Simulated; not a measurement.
Ionisation ladder of praseodymium, from Pr I to Pr XXII. Each ion is in the ground configuration listed by NIST, and IE = E(next ion) - E(this ion). Calculated with a radial shooting solver on a logarithmic mesh with Libxc functionals: scalar-relativistic Kohn-Sham, BLYP, spin-polarised, spherical densities, finite nucleus; open shells are filled with parallel spins first (spin-orbit coupling, left out, can overturn this in heavy ions); Fermi nuclear charge, rms radius 4.8919 fm.

| species | configuration | E (hartree) | IE, Delta-SCF (eV) | -e(HOMO) (eV) | HOMO | <r> HOMO (bohr) | IE, NIST (eV) | kind | error (eV) |
|---|---|---|---|---|---|---|---|---|---|
| Pr I | [Xe] 4f3 6s2 | -9237.6671 | 5.429 | 1.586 | 4f up | 1.18 | 5.470 | semi-emp. | -0.041 |
| Pr II | [Xe] 4f3 6s1 | -9237.4675 | 10.895 | 7.466 | 4f up | 1.16 | 10.63 | semi-emp. | +0.264 |
| Pr III | [Xe] 4f3 | -9237.0672 | 22.072 | 14.361 | 4f up | 1.13 | 21.624 | exp. | +0.448 |
| Pr IV | [Xe] 4f2 | -9236.2560 | 39.327 | 30.219 | 4f up | 1.01 | 38.98 | semi-emp. | +0.346 |
| Pr V | [Xe] 4f1 | -9234.8108 | 58.923 | 48.727 | 4f up | 0.930 | 57.53 | semi-emp. | +1.393 |
| Pr VI | [Xe] | -9232.6454 | 88.933 | 76.554 | 5p | 1.55 | 82 | theory | +6.933 |
| Pr VII | [Kr] 4d10 4f1 5s2 5p4 | -9229.3772 | 93.983 | 80.337 | 4f up | 0.894 | 97 | theory | -3.017 |
| Pr VIII | [Kr] 4d10 4f1 5s2 5p3 | -9225.9234 | 111.74 | 97.113 | 4f up | 0.878 | 112 | theory | -0.3 |
| Pr IX | [Kr] 4d10 4f1 5s2 5p2 | -9221.8169 | 129.88 | 114.30 | 4f up | 0.860 | 131 | theory | -1.1 |
| Pr X | [Kr] 4d10 4f2 5s2 | -9217.0440 | 141.09 | 125.77 | 4f up | 0.866 | 148 | theory | -6.9 |
| Pr XI | [Kr] 4d10 5s2 5p1 | -9211.8591 | 159.93 | 152.31 | 5p up | 1.40 | 162 | theory | -2.1 |
| Pr XII | [Kr] 4d10 5s2 | -9205.9818 | 200.38 | 192.09 | 5s | 1.28 | 196 | theory | +4.4 |
| Pr XIII | [Kr] 4d10 5s1 | -9198.6181 | 219.20 | 210.63 | 5s up | 1.26 | 217.0 | semi-emp. | +2.2 |
| Pr XIV | [Kr] 4d10 | -9190.5626 | 351.12 | 335.95 | 4d | 0.690 | 350 | theory | +1.1 |
| Pr XV | [Kr] 4d9 | -9177.6592 | 382.12 | 366.65 | 4d down | 0.680 | 378 | theory | +4.1 |
| Pr XVI | [Kr] 4d8 | -9163.6167 | 413.70 | 397.95 | 4d down | 0.670 | 412 | theory | +1.7 |
| Pr XVII | [Kr] 4d7 | -9148.4135 | 445.83 | 429.83 | 4d down | 0.661 | 445 | theory | +0.8 |
| Pr XVIII | [Kr] 4d6 | -9132.0295 | 478.48 | 462.23 | 4d down | 0.653 | 478 | theory | +0.5 |
| Pr XIX | [Kr] 4d5 | -9114.4458 | 520.72 | 503.75 | 4d up | 0.642 | 516 | theory | +4.7 |
| Pr XX | [Kr] 4d4 | -9095.3097 | 555.36 | 538.13 | 4d up | 0.634 | 554 | theory | +1.4 |
| Pr XXI | [Kr] 4d3 | -9074.9004 | 590.52 | 573.05 | 4d up | 0.626 | 590 | theory | +0.5 |
| Pr XXII | [Kr] 4d2 | -9053.1991 | 626.15 | 608.46 | 4d up | 0.619 | 627 | theory | -0.8 |

Reference values: NIST Atomic Spectra Database (exp. = measured, semi-emp. = semi-empirical, theory = theoretical value adopted there). The ionisation energy per charge of the ion left behind rises most, in proportion, at Pr XIV ([Kr] 4d10), from 16.862 to 25.080 eV. Against the entries that are not theoretical the mean signed error is +1.4 % and the largest +2.5 %. Open shells are spherical and high-spin; term and fine-structure splittings are not resolved. Spin-orbit splitting is averaged out at the scalar-relativistic level.

Timing: 23 timed runs behind this took 0.19 to 3.8 s of wall time each (median 0.22 s), on one thread (processor not recorded).
